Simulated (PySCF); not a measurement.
Structure problem from calculated spectra and properties.

Elements present: C, H, P and Si. Monoisotopic mass: 158.0681 u.

- Dipole: 1.45 D [PBE0/pcSseg-1]
- NMR, other nuclei: isotropic shieldings of nuclei other than C and H, by class: 337 (1 Si), 599 (1 P) ppm [GIAO PBE0/pcSseg-1]
- 1H NMR: chemical shifts (computed TMS as zero) by class: 6.88 (1 H), 6.48 (1 H), 5.96 (1 H), 2.44 (1 H), 1.79 (1 H), 1.70 (1 H), 1.53 (1 H), 1.43 (1 H), 1.42 (1 H), 1.41 (1 H), 1.11 (2 H), 0.91 (3 H) ppm [GIAO PBE0/pcSseg-1]
- Rotational structure: rotational constants A, B, C: 1.497, 0.748, 0.649 GHz [GFN2-xTB]
- 13C NMR: chemical shifts (computed TMS as zero) by class: 150.7 (1 C), 141.6 (1 C), 34.2 (1 C), 32.0 (1 C), 26.7 (1 C), 15.9 (1 C), 15.8 (1 C) ppm [GIAO PBE0/pcSseg-1]

The electronic properties come from PySCF, for the isolated species, density fitting. Levels stand in brackets. Geometry: GFN2-xTB, one conformer, isolated molecule. GFN2-xTB frequencies show an imaginary mode (31i cm⁻¹), so this geometry is no minimum at that level. Each NMR value is the plain mean over a class of atoms that symmetry, rotation or inversion makes alike.

**Question.** Which formula fits the mass and the elements?

**Answer.** C7H15PSi (calculated 158.0681). No other formula that holds each of these elements comes within 0.0003 u with a fitting electron parity and a possible valence count.

**Question.** Give a SMILES that accounts for the data.

**Answer.** Numbering: `[CH2:1]=[CH:2][Si@@:3]1([PH2:4])[CH2:5][CH2:6][C@@H:7]1[CH2:8][CH3:9]`. 7 carbons fall into 7 classes; from least to most shielded: alkene CH carbon [C2] (150.7 ppm), terminal =CH2 carbon [C1] (141.6 ppm), ring sp3 carbon bound to silicon [C7] (34.2 ppm), chain CH2 carbon [C8] (32.0 ppm), four-membered-ring carbon [C6] (26.7 ppm), methyl carbon [C9] (15.9 ppm), ring sp3 carbon bound to silicon [C5] (15.8 ppm). Hydrogen classes from least to most shielded: 1 H on an alkene CH carbon, C2 (6.88 ppm), 1 H on a terminal =CH2 carbon, C1 (6.48 ppm), 1 H on a terminal =CH2 carbon, C1 (5.96 ppm), 1 H on a four-membered-ring carbon, C6 (2.44 ppm), 1 H on a four-membered-ring carbon, C6 (1.79 ppm), 1 H on an sp3 carbon bound to silicon, C7 (1.70 ppm), 1 H on a chain CH2 carbon, C8 (1.53 ppm), 1 H on a chain CH2 carbon, C8 (1.43 ppm), 1 H on an sp3 carbon bound to silicon, C5 (1.42 ppm), 1 H on an sp3 carbon bound to silicon, C5 (1.41 ppm), 2 H on a three-coordinate phosphorus, P4 (1.11 ppm), 3 H on a methyl carbon, C9 (0.91 ppm). The other shieldings belong to: 337 ppm, four-coordinate silicon [Si3]; 599 ppm, three-coordinate phosphorus [P4]. The optimised geometry has point group C1 and is an asymmetric top. Structure: `C=C[Si@@]1(P)CC[C@@H]1CC`. Computed isomers that give other values at the same levels: `CC1=CP([SiH](C)C)CC1` (13C chemical shifts (computed TMS as zero) by class: 158.7 (1 C), 125.9 (1 C), 42.8 (1 C), 24.0 (1 C), 22.7 (1 C), -3.1 (2 C) ppm); `CC#C[C@@H](CC)[Si@H](C)P` (13C chemical shifts (computed TMS as zero) by class: 86.3 (1 C), 85.5 (1 C), 29.4 (1 C), 22.4 (1 C), 17.1 (1 C), 4.9 (1 C), 0.2 (1 C) ppm); `CC#C[C@@H](CC)[Si@@H](C)P` (13C chemical shifts (computed TMS as zero) by class: 86.9 (1 C), 85.3 (1 C), 27.0 (1 C), 22.4 (1 C), 16.5 (1 C), 4.9 (1 C), -2.8 (1 C) ppm). The assignments are read from this structure; whether some other isomer fits the data as well wasn't checked. The mirror image fits equally.

Shape of the structure used: `[CH2:1]=[CH:2][Si@@:3]1([PH2:4])[CH2:5][CH2:6][C@@H:7]1[CH2:8][CH3:9]`: C1–C2–Si3–P4 -73°, C6–C7–C8–C9 66°, H–P4–Si3–C2 42°, H–P4–Si3–C2 -50°.

Run times: 4 timed runs behind this (PBE0/pcSseg-1 NMR shielding; inputs of 24 atoms) took 58 s to 2.8 min of wall time each, on one thread of various Arm Neoverse and Intel Xeon processors. The hosts were shared, so the times are rough.
